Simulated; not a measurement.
The numbers below are computed, except where a source is named.
Task: These are the eigenvalues of the occupied orbitals of an atom or ion with whole-number occupations (eV). Code: a radial shooting solver on a logarithmic mesh with Libxc functionals. Model: Dirac Kohn-Sham, XLYP, spin-unpolarised, spherical densities, finite nucleus; Fermi nuclear charge, rms radius of each element as measured or else 0.836 A^(1/3) + 0.57 fm.

1s1/2: -157185.8
2s1/2: -30873.29
2p1/2: -29964.88
2p3/2: -22770.88
3s1/2: -8118.509
3p1/2: -7687.214
3p3/2: -5977.617
3d3/2: -5300.605
3d5/2: -4983.024
4s1/2: -2243.042
4p1/2: -2038.311
4p3/2: -1566.155
4d3/2: -1244.608
4d5/2: -1162.919
4f5/2: -739.2672
4f7/2: -716.0574
5s1/2: -563.9454
5p1/2: -476.8740
5p3/2: -350.2600
5d3/2: -223.0667
5d5/2: -204.5594
6s1/2: -119.0222
6p1/2: -91.3848
6p3/2: -69.5491
5f5/2: -61.7496
5f7/2: -58.6764
6d3/2: -38.9480
6d5/2: -37.1698

Which element is it, and in what charge state? The configuration may be excited. Open shells, if any, are shared by 2j + 1.

Result: Z = 104, rutherfordium, charge +4: Rf4+ in [Xe] 4f14 5d10 5f14 6s1 6p6 6d1. The list shows which subshells hold electrons but not how many an open one holds; the 1s level, -5776.5 hartree, gives Z - s = 107.5 by -(Z - s)^2/2, which with screening and relativity narrows Z to a few neighbours, and the depths of the outer levels then fix element, charge and occupations together.

Time and hardware: the run behind this took 0.2 s (wall time) on one thread (processor not recorded).
